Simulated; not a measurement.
All-electron atom: the polonium ion Po35+ in [Kr] 4d10 4f3. Calculated with a radial shooting solver on a logarithmic mesh with Libxc functionals: scalar-relativistic Kohn-Sham, LDA (Slater exchange, VWN5 correlation), spin-polarised, spherical densities, finite nucleus; open shells are filled with parallel spins first (spin-orbit coupling, left out, can overturn this in heavy ions); Fermi nuclear charge, rms radius 5.5628 fm.

Normalised radial functions P(r) = r R(r), r in bohr:

r           4p up    4d up
0.001097   0.0094   0.0001
0.001395   0.0139   0.0001
0.001773   0.0206   0.0002
0.002254   0.0304   0.0004
0.002865   0.0447   0.0007
0.003672   0.0664   0.0013
0.004668   0.0967   0.0025
0.005934   0.1397   0.0046
0.007543   0.1993   0.0087
0.009666   0.2827   0.0166
0.01229    0.3869   0.0305
0.01562    0.5125   0.0554
0.01986    0.6489   0.0984
0.02525    0.7709   0.1697
0.03235    0.8343   0.2868
0.04113    0.7697   0.4536
0.05228    0.5162   0.6732
0.06646    0.0507   0.9181
0.08517   -0.5684   1.1187
0.1083    -1.0686   1.1325
0.1376    -1.1453   0.8265
0.175     -0.5756   0.1425
0.2224     0.5070  -0.7787
0.285      1.5785  -1.5961
0.3624     1.9474  -1.8620
0.4606     1.5400  -1.5200
0.5856     0.8101  -0.8728
0.7504     0.2589  -0.3215
0.954      0.0493  -0.0739
1.213      0.0048  -0.0091

4p up: eigenvalue -1934.4 eV, 2 radial nodes at r = 0.0679, 0.200 bohr, <r> = 0.370 bohr, 90 % of the charge inside 0.530 bohr. 4d up: eigenvalue -1666.4 eV, 1 radial node at r = 0.182 bohr, <r> = 0.374 bohr, 90 % of the charge inside 0.547 bohr.

Timing: the run behind this took 0.18 s on one thread (processor not recorded).
